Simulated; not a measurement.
1s eigenvalue (eV) across the periodic table, neutral atoms in their NIST ground configurations, period by period with the f blocks last; some elements are not shown. All-electron calculation, scalar-relativistic Kohn-Sham, PBE, spin-polarised, spherical densities, finite nucleus; open shells are filled with parallel spins first (spin-orbit coupling, left out, can overturn this in heavy ions); Fermi nuclear charge, rms radius of each element as measured or else 0.836 A^(1/3) + 0.57 fm. Program: a radial shooting solver on a logarithmic mesh with Libxc functionals.

He -15.764
Li -51.741  Be -106.21  B -180.56  C -273.15  N -384.18  O -514.81  F -663.62  Ne -830.80
Mg -1259.6  Al -1511.1  Si -1785.7  P -2083.8  S -2405.9  Cl -2751.3  Ar -3120.3
K -3522.2  Ca -3949.4  Sc -4397.2  Ti -4868.6  V -5364.2  Cr -5879.5  Mn -6428.4  Fe -6998.3  Co -7592.7  Ni -8212.0  Cu -8851.0  Zn -9525.6  Ga -10230  Ge -10961  As -11719  Se -12505  Br -13318  Kr -14158
Rb -15033  Sr -15937  Zr -17824  Nb -18807  Mo -19821  Tc -20867  Ru -21936  Rh -23038  Pd -24165  Ag -25329  Cd -26524  In -27753  Sn -29012  Sb -30303  Te -31627  I -32982  Xe -34370
Cs -35797  Ba -37257  Lu -63225  Hf -65265  Ta -67346  W -69470  Re -71636  Os -73846  Ir -76100  Pt -78397  Au -80741  Hg -83136  Tl -85581  Pb -88074  Bi -90617  Po -93210  At -95857  Rn -98552
Fr -101310  Ra -104120  Lr -153750  Rf -157650  Db -161630  Sg -165700  Bh -169860  Hs -174120
La -38748  Ce -40266  Pr -41812  Nd -43397  Pm -45017  Sm -46672  Eu -48362  Gd -50094  Tb -51851  Dy -53650  Ho -55487  Er -57362  Tm -59275  Yb -61227
Ac -106990  Th -109910  Pa -112890  U -115920  Np -119020  Pu -122170  Am -125400  Cm -128700  Bk -132060  Cf -135490  Es -138990  Fm -142560  Md -146210  No -149940

Timing: 105 timed runs behind this took 0.05 to 2.7 s of wall time each (median 0.24 s), on one thread (processor not recorded).
